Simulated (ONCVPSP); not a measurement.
**Logarithmic derivatives: Ru, ONCV**

Ru (Z = 44), optimised norm-conserving Vanderbilt (ONCV), made with ONCVPSP 4.0.1 (PBE, scalar-relativistic). Core [Ar] 3d10, reference 4s2 4p6 4d5 (charge +3). Waves: 4s: rc 1.05 bohr, ncon 3, nbas 6, qcut 5.7 1/bohr, 1 projector; 4p: rc 1.75 bohr, ncon 4, nbas 8, qcut 7.2 1/bohr, 2 projectors, debl 0.6 Ha; 4d: rc 2.10 bohr, ncon 3, nbas 8, qcut 8.6 1/bohr, 3 projectors, debl 3 Ha. Local part: polynomial inside 0.65 bohr (lpopt 5, dvloc0 1 Ha). Core correction: none.

In the p channel the program set the typed energies aside and used -2.967, 0.250 Ha.

The phase is arctan(r·R′/R) of the radial function R(r), unwrapped; energies in Ha, scanned from -6 to 5 Ha. A pole is an energy at which the radial function vanishes at the test radius. The pseudo phase is shifted by a multiple of π to meet the all-electron one at the reference energy, and phase errors are pseudo minus all-electron; the curves can meet again beyond the range given. Levels narrower than the energy grid can be missing from the lists of poles.

```csv
channel,radius (bohr),reference energy (Ha),"poles, all-electron","poles, pseudo",unbroken range about the reference energy with phases within 0.05 rad,phase error 1 Ha above the reference energy (rad)
s,1.07,-4.08,1.45,1.08,below 3.8,-0.001
p,1.77,-2.97,-2.53,"-2.53, 4.48",below 4.6,-0.000
d,2.14,-1.37,"-1.01, 3.68","-1.01, 3.68",the whole range,-0.000
```

Note: ghosts flagged at negative energy: s at -352.8 eV; GHOST(+) flagged for p at 135.5 eV, d at 186.5 eV. A true bound ghost makes a file unfit for plane-wave use.

Phases in the s channel:

```csv
E (Ha),all-electron,pseudo
-5.96,-0.260,-0.265
-5.40,-0.595,-0.598
-4.84,-0.852,-0.852
-4.28,-1.033,-1.033
-3.72,-1.161,-1.161
-3.16,-1.254,-1.254
-2.60,-1.324,-1.325
-2.04,-1.379,-1.381
-1.48,-1.423,-1.427
-0.92,-1.460,-1.465
-0.36,-1.492,-1.499
0.20,-1.519,-1.528
0.76,-1.543,-1.556
1.32,-1.566,-1.582
1.88,-1.587,-1.607
2.44,-1.607,-1.633
3.00,-1.626,-1.660
3.56,-1.645,-1.690
4.12,-1.665,-1.723
4.68,-1.685,-1.764
```

The ONCVPSP run behind this took 4.1 s of wall time on one thread (processor not recorded).
